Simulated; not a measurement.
Bi III, configuration [Hg] 6p0.5 7s0.5 (fractional occupations, a model configuration).

All-electron calculation, Dirac Kohn-Sham, PBEsol, spin-unpolarised, spherical densities, finite nucleus; open shells fill j = l - 1/2 first; Fermi nuclear charge, rms radius 5.5211 fm. Program: a radial shooting solver on a logarithmic mesh with Libxc functionals.

Energy parts (eV):
part                       energy
total                  -586898.81
kinetic                 685440.17
electron-nucleus      -1485864.33
Hartree                 224196.89
exchange-correlation    -10671.53

Orbitals (lengths in bohr, moments of r in powers of bohr):
1s1/2: occ. 2; eigenvalue (eV) -90440.13; <r> 0.01580; <r^2> 0.0003466; small-component weight 1.00e-01
2s1/2: occ. 2; eigenvalue (eV) -16252.75; <r> 0.06581; <r^2> 0.005192; small-component weight 2.32e-02
2p1/2: occ. 2; eigenvalue (eV) -15625.27; <r> 0.05389; <r^2> 0.003644; small-component weight 2.33e-02
2p3/2: occ. 4; eigenvalue (eV) -13307.10; <r> 0.06294; <r^2> 0.004824; small-component weight 2.05e-02
3s1/2: occ. 2; eigenvalue (eV) -3937.250; <r> 0.1711; <r^2> 0.03363; small-component weight 7.83e-03
3p1/2: occ. 2; eigenvalue (eV) -3651.715; <r> 0.1616; <r^2> 0.03050; small-component weight 7.78e-03
3p3/2: occ. 4; eigenvalue (eV) -3132.742; <r> 0.1780; <r^2> 0.03682; small-component weight 6.94e-03
3d3/2: occ. 4; eigenvalue (eV) -2661.470; <r> 0.1545; <r^2> 0.02803; small-component weight 6.83e-03
3d5/2: occ. 6; eigenvalue (eV) -2551.390; <r> 0.1595; <r^2> 0.02973; small-component weight 6.61e-03
4s1/2: occ. 2; eigenvalue (eV) -918.0950; <r> 0.3771; <r^2> 0.1607; small-component weight 2.71e-03
4p1/2: occ. 2; eigenvalue (eV) -793.6243; <r> 0.3778; <r^2> 0.1626; small-component weight 2.62e-03
4p3/2: occ. 4; eigenvalue (eV) -665.6296; <r> 0.4126; <r^2> 0.1935; small-component weight 2.29e-03
4d3/2: occ. 4; eigenvalue (eV) -462.3469; <r> 0.4162; <r^2> 0.2001; small-component weight 2.09e-03
4d5/2: occ. 6; eigenvalue (eV) -438.4505; <r> 0.4272; <r^2> 0.2106; small-component weight 2.01e-03
4f5/2: occ. 6; eigenvalue (eV) -174.5486; <r> 0.4381; <r^2> 0.2291; small-component weight 1.65e-03
4f7/2: occ. 8; eigenvalue (eV) -169.0565; <r> 0.4442; <r^2> 0.2356; small-component weight 1.62e-03
5s1/2: occ. 2; eigenvalue (eV) -176.4775; <r> 0.8317; <r^2> 0.7750; small-component weight 7.47e-04
5p1/2: occ. 2; eigenvalue (eV) -133.2172; <r> 0.8850; <r^2> 0.8827; small-component weight 6.59e-04
5p3/2: occ. 4; eigenvalue (eV) -108.4793; <r> 0.9746; <r^2> 1.071; small-component weight 5.55e-04
5d3/2: occ. 4; eigenvalue (eV) -47.9883; <r> 1.202; <r^2> 1.664; small-component weight 3.67e-04
5d5/2: occ. 6; eigenvalue (eV) -44.9494; <r> 1.243; <r^2> 1.781; small-component weight 3.44e-04
6s1/2: occ. 2; eigenvalue (eV) -32.1201; <r> 2.049; <r^2> 4.704; small-component weight 1.34e-04
6p1/2: occ. 0.5; eigenvalue (eV) -22.4626; <r> 2.396; <r^2> 6.472; small-component weight 9.65e-05
6p3/2: occ. 0; eigenvalue (eV) -19.5951; <r> 2.656; <r^2> 7.945; small-component weight 7.93e-05
6d3/2: occ. 0; eigenvalue (eV) -9.7294; <r> 4.098; <r^2> 18.97; small-component weight 3.35e-05
6d5/2: occ. 0; eigenvalue (eV) -9.5205; <r> 4.197; <r^2> 19.87; small-component weight 3.23e-05
7s1/2: occ. 0.5; eigenvalue (eV) -10.8384; <r> 4.739; <r^2> 24.90; small-component weight 2.95e-05
7p1/2: occ. 0; eigenvalue (eV) -8.4497; <r> 5.503; <r^2> 33.67; small-component weight 2.36e-05
7p3/2: occ. 0; eigenvalue (eV) -7.8147; <r> 5.864; <r^2> 38.28; small-component weight 2.20e-05

The highest occupied level is 7s1/2 at -10.838 eV. The configuration is held as typed, so some empty levels lie below it. Summed over all electrons, <r^2> = 57.38 bohr^2, which gives a Langevin (diamagnetic) susceptibility term of -45.4 x 10^-6 cm^3/mol.

Cost: the run behind this took 0.26 s on one thread (processor not recorded).
